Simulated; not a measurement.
Question: Species: Fr II. Configuration: [Rn]. Method: scalar-relativistic Kohn-Sham, exchange-only LDA, spin-polarised, spherical densities, finite nucleus; Fermi nuclear charge, rms radius 5.6951 fm; computed with a radial shooting solver on a logarithmic mesh with Libxc functionals. Some entries of the table are withheld. Estimate them.

| orbital | occ. | eigenvalue (eV) | <1/r> (bohr^-1) | <r> (bohr) |
|---|---|---|---|---|
| 1s | 2 | -101234.2 | 111.2 | 0.01481 |
| 2s | 2 | -18525.63 | 26.19 | 0.06226 |
| 2p | 6 | -15675.09 | 22.50 | 0.05720 |
| 3s | 2 | -4572.067 | 9.689 | 0.1606 |
| 3p | 6 | -3768.317 | 8.635 | (1) |
| 3d | 10 | -3007.184 | (2) | 0.1484 |
| 4s | 2 | -1107.805 | 4.206 | 0.3505 |
| 4p | 6 | -844.5512 | 3.746 | 0.3754 |
| 4d | 10 | -558.5900 | 3.379 | 0.3916 |
| 4f | 14 | -247.9429 | 3.018 | 0.3973 |
| 5s | 2 | -225.3053 | 1.844 | 0.7497 |
| 5p | 6 | -147.2532 | 1.590 | 0.8477 |
| 5d | 10 | -61.4500 | 1.271 | 1.036 |
| 6s | 2 | -32.5783 | 0.7388 | 1.761 |
| 6p | 6 | -16.2950 | 0.5682 | 2.252 |

Answer: 
(1) 3p <r> (bohr): 0.1636
(2) 3d <1/r> (bohr^-1): 8.063

Timing: the calculation behind this took 0.27 s of wall time on one thread of Arm Neoverse V2. The host was shared with other jobs, which can slow a run.
